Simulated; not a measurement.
A set of 12 reactions (substitution), with CCSD(T)/CBS values in kJ/mol:

```json
{"reaction": "`O=CNC(F)[SiH3]` + `[GeH3][SeH]` → `O=C[Se][GeH3]` + `NC(F)[SiH3]`", "ΔE": "25.1"}
{"reaction": "`CC[Si]O` + `O[SiH2][SiH](O)F` → `CO[SiH2][SiH](O)F` + `C[Si]O`", "ΔE": "46.7"}
{"reaction": "`CC(F)C1=C[SiH2]1` + NH₃ → `NC1=C[SiH2]1` + `CCF`", "ΔE": "17.2"}
{"reaction": "`C=C(C)C` + `CB(O)S` → `CSB(C)O` + `C=CC`", "ΔE": "24.4"}
{"reaction": "`BSCS` + `[OH][SnH3]` → `SC[O][SnH3]` + `BS`", "ΔE": "21.8"}
{"reaction": "`CN=C(O)C=N` + CH₃NH₂ → `CNC=N` + `C/N=C/O`", "ΔE": "-26.2"}
{"reaction": "`C=C=C[SiH3]` + H–F → `C=C=CF` + SiH₄", "ΔE": "114.9"}
{"reaction": "`CC(C)[Si]F` + `C=C(N)N` → `C=C(N)NC` + `CC[Si]F`", "ΔE": "31.4"}
{"reaction": "`[SiH3]C[O][SbH2]` + NH₃ → `NC[O][SbH2]` + SiH₄", "ΔE": "15.7"}
{"reaction": "`C=CB(Cl)CO` + `B[AsH2]` → `B[AsH]CO` + `C=CBCl`", "ΔE": "31.2"}
{"reaction": "`FC[CH](F)[GeH3]` + `N[SiH2][SiH3]` → `FCN[SiH2][SiH3]` + `F[CH2][GeH3]`", "ΔE": "14.0"}
{"reaction": "`[SiH3]C1=NC1` + H₂Se → `[SeH]C1=NC1` + SiH₄", "ΔE": "36.7"}
```

Gas-phase electronic energies from the program, PBE0-D4/def2-TZVP geometries. CBS: MP2 limit from def2 TZ/QZ plus the TZ coupled-cluster correction, frozen cores. This one scheme is used for every species. DFT in def2-TZVPP. def2 core potentials past Kr. For As, Ge, Sb, Se, Sn outer-core shells are correlated without core-valence functions, which leaves a few kJ/mol of doubt a bond. Scalar relativity is left out up to krypton. One conformer a species, not always the lowest.

Q: Give the mean, mean absolute and largest difference (level minus CCSD(T)/CBS, kJ/mol) for: PBE-D4, B2PLYP, PBE, r2SCAN, HF/def2-TZVPP, MP2/def2-TZVPP, SCS-MP2/def2-TZVPP, CCSD/def2-TZVPP, CCSD(T)/def2-TZVPP, HF/def2-QZVPP, MP2/def2-QZVPP, HF/CBS(def2), MP2/CBS(def2), CCSD/CBS(def2). (Estimate.)

A: Computed: 
| level | mean | mean absolute | largest |
| --- | --- | --- | --- |
| PBE-D4 | -6.9 | 7.2 | -18.2 |
| B2PLYP | -5.2 | 5.6 | -12.9 |
| PBE | -8.0 | 8.1 | -22.4 |
| r2SCAN | -5.4 | 6.2 | -16.1 |
| HF/def2-TZVPP | -5.8 | 11.3 | 26.2 |
| MP2/def2-TZVPP | -0.3 | 3.5 | 8.9 |
| SCS-MP2/def2-TZVPP | -2.5 | 3.1 | -7.0 |
| CCSD/def2-TZVPP | -1.8 | 3.5 | -8.4 |
| CCSD(T)/def2-TZVPP | -2.0 | 2.8 | -7.4 |
| HF/def2-QZVPP | -5.7 | 11.3 | 26.6 |
| MP2/def2-QZVPP | 0.9 | 3.6 | 13.2 |
| HF/CBS(def2) | -5.6 | 11.3 | 26.7 |
| MP2/CBS(def2) | 1.7 | 4.1 | 16.2 |
| CCSD/CBS(def2) | 0.2 | 1.4 | 4.8 |

The largest T1 diagnostic in the set is 0.015, for `BS` (customary mark 0.02).

CCSD(T)/CBS is a level of theory with its own doubt, and the functionals carry their triple-zeta basis error, so these figures describe this set and don't rank the functionals.

Wall times of runs on species here (2 to 13 atoms): PBE-D4/def2-TZVPP single point (45 runs), 0.2 to 6 s each on 2 to 4 threads, plus one NVIDIA H100 GPU for one of the runs; CCSD(T)/def2-QZVPP single point (9 runs), 0.75 s to 1.9 min each on 2 to 4 threads, plus one NVIDIA H100 GPU for 3 of the runs; PBE0-D4/def2-TZVP relaxation (45 runs), 0.76 s to 2.2 min each on 2 to 4 threads, plus one NVIDIA H100 GPU for one of the runs; PBE0-D4/def2-TZVP vibrational analysis (34 runs), 1.2 s to 3.2 min each on 2 to 4 threads. They ran on various AMD EPYC, Arm Neoverse and Intel Xeon processors (where recorded). Some hosts and some GPUs were shared, and the program was a development build.
